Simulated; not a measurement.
Correlation energies from several functionals, in hartree. Species: Yb+ [Xe] 4f14 6s1; Tc [Kr] 4d5 5s2; Og [Rn] 5f14 6d10 7s2 7p6; Sb3+ [Kr] 4d10 5s2. All-electron calculation, non-relativistic Kohn-Sham, exchange-only B88, spin-polarised, spherical densities, point nucleus. Program: a radial shooting solver on a logarithmic mesh with Libxc functionals. Every spin shell is full or empty, so the densities are truly spherical. Functionals are evaluated on that one density, not self-consistently.

| functional | Yb+ | Tc | Og | Sb3+ |
|---|---|---|---|---|
| PW92 | -7.0690 | -3.9336 | -12.883 | -4.7267 |
| VWN5 | -7.0988 | -3.9516 | -12.931 | -4.7474 |
| PZ | -7.0721 | -3.9259 | -12.905 | -4.7256 |
| Wigner | -3.7057 | -2.1771 | -6.4039 | -2.5870 |
| P86 | -4.6193 | -2.4412 | -8.7816 | -2.9721 |
| PW91 | -4.4094 | -2.3218 | -8.3869 | -2.8366 |
| AM05 | -6.6412 | -3.6508 | -12.233 | -4.4057 |
| OP (B88) | -3.6253 | -2.0001 | -6.4958 | -2.4260 |
| TPSS | -4.1003 | -2.1441 | -7.8492 | -2.6239 |
| revTPSS | -4.1371 | -2.1748 | -7.9039 | -2.6534 |
| SCAN | -4.1671 | -2.1577 | -7.9052 | -2.6177 |
| r2SCAN | -4.1851 | -2.1748 | -7.9095 | -2.6332 |
| B95 | -5.0899 | -2.5920 | -9.8515 | -3.2226 |
| Tao-Mo | -4.0046 | -2.0599 | -7.7185 | -2.5352 |

Time and hardware: 4 timed runs behind this took 0.3 to 0.52 s of wall time each, on one thread (processor not recorded).
